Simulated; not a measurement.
The numbers below are computed, except where a source is named.
Correlation energies from several functionals, in hartree. Species: Kr [Kr]; Li+ [He]. Code: a radial shooting solver on a logarithmic mesh with Libxc functionals. Model: non-relativistic Kohn-Sham, LDA (Slater exchange, Perdew-Wang correlation), spin-polarised, spherical densities, point nucleus. Every spin shell is full or empty, so the densities are truly spherical. Functionals are evaluated on that one density, not self-consistently.

| functional | Kr | Li+ |
|---|---|---|
| PW92 | -3.2683 | -0.13364 |
| VWN5 | -3.2829 | -0.13428 |
| PZ | -3.2664 | -0.13302 |
| LYP | -1.7497 | -0.047561 |
| P86 | -2.0046 | -0.044726 |
| PW91 | -1.9101 | -0.049967 |
| OP (B88) | -1.6891 | -0.060317 |
| SCAN | -1.7599 | -0.040184 |
| B95 | -2.1110 | -0.049754 |

Run times: of two timed runs behind this, the shorter took 0.11 s of wall time and the longer 0.26 s, on one thread (processor not recorded).
